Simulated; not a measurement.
CH$_{4}$ClFSSn, SMILES `FC[S][SnH2][Cl]` at its PBE0-D4/def2-TZVP geometry, where that method's forces vanish. Charge 0, multiplicity 1. Sn takes the def2 core potential.

```xyz
9

F     1.0105    0.5064    1.7852
C     1.1273    1.0324    0.5212
S     1.2757   -0.2433   -0.7447
Sn   -0.9232   -1.1735   -0.5904
Cl   -2.3781    0.6464   -0.7514
H     2.0468    1.6188    0.4694
H     0.2588    1.6656    0.3332
H    -1.2504   -1.8789    0.9186
H    -1.1674   -2.1739   -1.9411
```

(1) What forces (eV/Å) does ωB97M-V/def2-TZVPP give on these atoms in the Gaussian-basis code of the program? (Estimate.)

Answers

(1) The calculation gave: 
```
F1  -0.038 -0.136  0.224
C2   0.024  0.279 -0.255
S3  -0.045 -0.090 -0.038
Sn4  0.001 -0.081  0.034
Cl5  0.025 -0.012  0.000
H6  -0.104 -0.042  0.020
H7   0.087 -0.046  0.028
H8   0.030  0.053 -0.117
H9   0.019  0.077  0.104
```

Wall times of runs on this molecule (9 atoms): PBE0-D4/def2-TZVPP single point, 7 s; wB97M-V/def2-TZVPP single point, 23 s; PBE0-D4/def2-TZVP relaxation, 91 s. They ran on 4 threads of Arm Neoverse N1. The hosts were shared, so the times are rough. The program was a development build.
